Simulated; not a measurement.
Reaction: SiHCl2F (SMILES Cl[SiH](Cl)F) → SiHCl2 (SMILES Cl[SiH]Cl, doublet) + F (doublet) (the F-Si bond breaks)
Each species at its own B3LYP-D3(BJ)/def2-TZVP minimum.

Total energies in hartree. UHF or UKS for unpaired electrons; spin-orbit terms are left out. Correlated methods leave the cores frozen. No relativity.

```tsv
species	HF/cc-pV(T+d)Z	CCSD(T)/cc-pV(T+d)Z	HF/cc-pV(Q+d)Z	CCSD(T)/cc-pV(Q+d)Z	CCSD(T)/cc-pV(D+d)Z	CCSDT(Q)/cc-pV(D+d)Z
1: SiHCl2F (SMILES F[SiH](Cl)Cl)	-1308.23214	-1309.04118	-1308.25319	-1309.13609	-1308.74005	-1308.74216
2: SiHCl2 (SMILES Cl[SiH]Cl, doublet)	-1208.63833	-1209.17554	-1208.64894	-1209.23444	-1208.98875	-1208.99063
3: F (doublet)	-99.40552	-99.62036	-99.41377	-99.65026	-99.52757	-99.52776
```

Work out the bond dissociation energy (enthalpy at 298 K, B3LYP-D3(BJ) rigid-rotor harmonic-oscillator terms) in kcal/mol: take Hartree-Fock from cc-pV(Q+d)Z, extrapolate the CCSD(T) correlation energy as X^-3 (X = 3, 4), and add CCSDT(Q) - CCSD(T) in cc-pV(D+d)Z. The further terms named in the bracket sum to -0.00288 hartree. 1 hartree = 627.51 kcal/mol.


Species 1: correlation (64·(-0.88290) - 27·(-0.80904))/37 = -0.93680; step -0.00211; E1 = -1308.25319 + (-0.93680) + (-0.00211) = -1309.19210
Species 2: correlation (64·(-0.58550) - 27·(-0.53721))/37 = -0.62074; step -0.00188; E2 = -1208.64894 + (-0.62074) + (-0.00188) = -1209.27156
Species 3: correlation (64·(-0.23649) - 27·(-0.21484))/37 = -0.25229; step -0.00019; E3 = -99.41377 + (-0.25229) + (-0.00019) = -99.66625
-1·E1 +1·E2 +1·E3 -0.00288 = 0.25141 hartree = 157.8 kcal/mol.
